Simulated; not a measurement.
Values are calculated unless marked as measured or tabulated.
Task: Coulomb parameter of the 6d shell of neutral hassium in the model configuration [Rn] 5f14 6d7 7s1, as a second difference U = [E(n + 0.25) + E(n - 0.25) - 2 E(n)] / (0.25)^2 with all orbitals relaxed. "Bare": the charge of the atom changes with n. "Screened": the 7s shell takes up the change at fixed total charge, which measures U(6d,6d) + U(7s,7s) - 2 U(6d,7s). Level of theory: scalar-relativistic Kohn-Sham, PBE, spin-unpolarised, spherical densities, point nucleus (a radial shooting solver on a logarithmic mesh with Libxc functionals). Estimate both.

Result: U(bare) = 7.767 eV, U(screened by 7s) = 0.286 eV, against the Slater integral F0(6d,6d) = 11.570 eV with frozen orbitals. The step up makes a negative ion, whose loosely bound charge lowers the bare value.

Timing: 5 timed runs behind this took 0.16 to 0.17 s of wall time each (median 0.16 s), on one thread (processor not recorded).
